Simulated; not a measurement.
A relaxation, step by step

C2H7BO, singlet, PBE0-D4/def2-TZVP. Settings:

```yaml
hamiltonian: {xc: pbe0, dispersion: d4}
relax: {f_tol: 0.005, max_steps: 200}
```

Start, a step off a saddle point along its unstable mode:

```xyz
11
angstrom
B -0.1933 -0.9290 -0.5588
C 0.5917 0.7942 -0.2181
H -0.3496 -0.6287 -1.7404
H 0.7763 -1.6398 -0.2732
O -1.3067 -1.0739 0.1356
C -0.6886 -0.0914 0.8290
H 0.0977 1.6049 -0.7711
H 1.0382 1.1537 0.7049
H 1.4493 0.4223 -0.8397
H -1.2805 0.8270 1.0060
H -0.1345 -0.4395 1.7259
```

| step | energy less the last (meV) | largest force component (eV/Å) |
| --- | --- | --- |
| 1 | 2760.0 | 4.420 |
| 2 | 2205.4 | 2.398 |
| 3 | 1740.3 | 1.875 |
| 4 | 1343.7 | 2.791 |
| 5 | 980.9 | 2.332 |
| 6 | 681.9 | 1.507 |
| 7 | 438.2 | 0.817 |
| 8 | 268.2 | 0.509 |
| 9 | 149.7 | 0.327 |
| 10 | 64.5 | 0.256 |
| 11 | 24.8 | 0.319 |
| 12 (rejected trial) | 70.0 | 0.807 |
| 13 | 10.3 | 0.078 |
| 14 | 6.2 | 0.068 |
| 15 | 5.4 | 0.381 |
| 16 (rejected trial) | 5.5 | 0.242 |
| 17 | 1.5 | 0.084 |
| 18 | 1.0 | 0.065 |
| 19 | 0.4 | 0.107 |
| 20 (rejected trial) | 0.5 | 0.066 |
| 21 | 0.1 | 0.013 |
| 22 | 0.0 | 0.012 |
| 23 | 0.0 | 0.008 |
| 24 | 0.0 | 0.004 |

Step 5, positions (Å) and forces (eV/Å):

```csv
atom,x,y,z,Fx,Fy,Fz
B1,-0.214,-1.332,-0.930,-1.890,1.016,1.847
C2,0.498,0.965,0.067,0.533,0.614,-0.176
H3,-0.316,-1.016,-2.078,-0.129,-0.370,-0.118
H4,0.681,-2.000,-0.488,0.018,-0.011,-0.070
O5,-1.204,-0.795,0.011,2.332,-0.165,-1.756
C6,-0.502,0.160,0.834,-0.944,-0.489,0.727
H7,0.026,1.592,-0.698,0.024,-0.096,0.106
H8,1.053,1.618,0.759,-0.112,-0.096,-0.213
H9,1.247,0.330,-0.431,-0.047,0.059,0.085
H10,-1.260,0.840,1.280,0.272,-0.477,-0.254
H11,-0.009,-0.363,1.672,-0.056,0.016,-0.180
```

Step 8, positions (Å) and forces (eV/Å):

| atom | x | y | z | Fx | Fy | Fz |
| --- | --- | --- | --- | --- | --- | --- |
| B1 | -0.310 | -1.404 | -0.962 | 0.045 | 0.496 | 0.242 |
| C2 | 0.549 | 1.087 | 0.169 | 0.183 | 0.002 | -0.110 |
| H3 | -0.538 | -1.551 | -2.138 | -0.255 | -0.321 | 0.328 |
| H4 | 0.675 | -1.881 | -0.425 | -0.256 | 0.050 | -0.174 |
| O5 | -1.091 | -0.541 | -0.257 | 0.509 | -0.304 | -0.251 |
| C6 | -0.465 | 0.179 | 0.817 | -0.215 | -0.096 | -0.154 |
| H7 | 0.055 | 1.698 | -0.595 | 0.098 | 0.034 | 0.145 |
| H8 | 1.088 | 1.727 | 0.868 | -0.091 | 0.047 | 0.103 |
| H9 | 1.280 | 0.446 | -0.336 | 0.079 | 0.196 | 0.012 |
| H10 | -1.256 | 0.741 | 1.320 | 0.046 | -0.091 | 0.027 |
| H11 | 0.013 | -0.502 | 1.538 | -0.141 | -0.013 | -0.169 |

Step 10, positions (Å) and forces (eV/Å):

```
atom       x       y       z      Fx      Fy      Fz
  B1  -0.342  -1.474  -0.977  -0.023   0.235  -0.204
  C2   0.589   1.156   0.218  -0.015  -0.023  -0.022
  H3  -0.775  -1.852  -2.035  -0.002  -0.141   0.256
  H4   0.705  -1.856  -0.511  -0.113  -0.063  -0.033
  O5  -1.037  -0.504  -0.358   0.170  -0.051   0.032
  C6  -0.448   0.190   0.745  -0.003  -0.032  -0.092
  H7   0.145   1.825  -0.525   0.015  -0.005   0.084
  H8   1.034   1.757   1.016  -0.047  -0.049  -0.006
  H9   1.382   0.582  -0.273   0.041   0.122   0.038
 H10  -1.261   0.703   1.262   0.018   0.007  -0.012
 H11   0.007  -0.527   1.438  -0.040   0.001  -0.041
```

Last step (24):

B1  (-0.452, -1.653, -0.968)
C2  (0.605, 1.353, 0.282)
H3  (-0.897, -2.051, -2.005)
H4  (0.253, -2.326, -0.261)
O5  (-0.772, -0.404, -0.607)
C6  (-0.295, 0.184, 0.595)
H7  (0.081, 2.089, -0.332)
H8  (0.923, 1.840, 1.207)
H9  (1.495, 1.025, -0.258)
H10  (-1.172, 0.514, 1.159)
H11  (0.230, -0.572, 1.189)
(Å)

Hardware: 4 CPU threads of an Arm Neoverse V1, shared host. Wall time about 48 s.
